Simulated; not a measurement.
Lr LXXV, configuration [Ar] 3d10 4s1.

All-electron calculation, Dirac Kohn-Sham, PBE, spin-unpolarised, spherical densities, finite nucleus; Fermi nuclear charge, rms radius 5.95 fm (estimated from 0.836 A^(1/3) + 0.57 fm). Program: a radial shooting solver on a logarithmic mesh with Libxc functionals.

Energy parts (eV):
| part | energy |
|---|---|
| total | -880375.50 |
| kinetic | 1195171.85 |
| electron-nucleus | -2185807.83 |
| Hartree | 120775.22 |
| exchange-correlation | -10514.74 |

Orbitals (lengths in bohr, moments of r in powers of bohr):
orbital  occ.  eigenvalue (eV)       <r^4>      <r>  <1/r>
1s1/2       2        -158563.0   1.046e-07  0.01143  152.6
2s1/2       2        -35123.95  0.00001316  0.04693  39.83
2p1/2       2        -34260.15   7.168e-06  0.03722  39.97
2p3/2       4        -27388.32  0.00001686  0.04899  26.09
3s1/2       2        -12716.03   0.0004332   0.1210  14.56
3p1/2       2        -12325.28   0.0003540   0.1125  14.50
3p3/2       4        -10619.79   0.0006328   0.1320  10.80
3d3/2       4        -10034.90   0.0003774   0.1128  10.66
3d5/2       6        -9707.695   0.0004408   0.1183  10.02
4s1/2       1        -6366.804    0.005780   0.2386  7.039

The highest occupied level is 4s1/2 at -6366.8 eV. For comparison, the ionisation energy in NIST's Atomic Spectra Database is 6390 eV (theoretical). In exact Kohn-Sham theory the highest level is minus the ionisation energy, but local and semilocal functionals leave it too shallow, through self-interaction and a potential that decays too fast; potentials with the right tail come closer. Summed over all electrons, <r^2> = 0.3867 bohr^2, which gives a Langevin (diamagnetic) susceptibility term of -0.306 x 10^-6 cm^3/mol. The electron density at the nucleus is 1.564e+07 e/bohr^3.

Beside tabulated values, note that spin-unpolarised runs miss the spin-polarisation part of the exchange energy of open shells.

Timing: the run behind this took 0.07 s of wall time on one thread (processor not recorded).
